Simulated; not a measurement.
Total energies of Si₂C₂ from the program at PBE-D4/def2-TZVP, gas phase (1 Eh = 27.2114 eV = 2625.5 kJ/mol). The reference geometry is relaxed at PBE-D4/def2-TZVP.

| atom | x (Å) | y (Å) | z (Å) |
| --- | --- | --- | --- |
| Si1 | 0.5996 | 1.4786 | -0.5792 |
| Si2 | -0.5991 | -1.4793 | 0.5780 |
| C3 | 0.6342 | -0.1310 | 0.3221 |
| C4 | -0.6347 | 0.1317 | -0.3209 |

```tsv
state	geometry	energy (Eh)
charge 0 singlet	reference	-654.69940
charge 1 doublet	reference	-654.37217
charge 1 doublet	relaxed at PBE-D4/def2-TZVP	-654.38162
charge 0 triplet	relaxed at PBE-D4/def2-TZVP	-654.64356
charge 0 quintet	relaxed at PBE-D4/def2-TZVP	-654.53208
free Si atom (triplet)	–	-289.22285
free C atom (triplet)	–	-37.79597
```

Task: Work out the vertical ionisation energy to the doublet.

Result: E(charge 1 doublet) − E(charge 0 singlet) = -654.37217 − (-654.69940) = 0.32723 Eh = 8.90 eV. For comparison, −ε of the highest occupied level is 5.91 eV at this level, 2.99 eV less.

Task: How much does the charge 1 doublet relax, and what is the adiabatic ionisation energy?

Result: Relaxation: -654.37217 − (-654.38162) = 0.00945 Eh = 0.26 eV. Adiabatic ionisation energy: 0.31778 Eh = 8.65 eV, without zero-point energy. 

Task: Which of the charge 0 states is lowest, and how far above it are the others?

Result: The singlet. triplet: -654.64356 − (-654.69940) = 0.05584 Eh = 146.6 kJ/mol; quintet: -654.53208 − (-654.69940) = 0.16732 Eh = 439.3 kJ/mol.

Task: What is the binding energy per atom against free atoms?

Result: Atoms: 2 × (-289.22285) + 2 × (-37.79597) = -654.03764 Eh. Binding: -654.03764 − (-654.69940) = 0.66176 Eh = 18.01 eV, or 4.50 eV for each of 4 atoms (no zero-point energy, no counterpoise term).

The structure comes from a short search, and lower isomers may exist.

Time and hardware: 5 timed runs behind this (PBE-D4/def2-TZVP single point; inputs of 4 atoms) took 0.6 to 1.4 s of wall time each (median 1.2 s), on 4 threads of Arm Neoverse V2. Launch command: `dft run in.yaml --threads 4 --pin off --events-out ev --progress --plain --max-ram 3916MiB`. The hosts were shared, and the program was a development build.
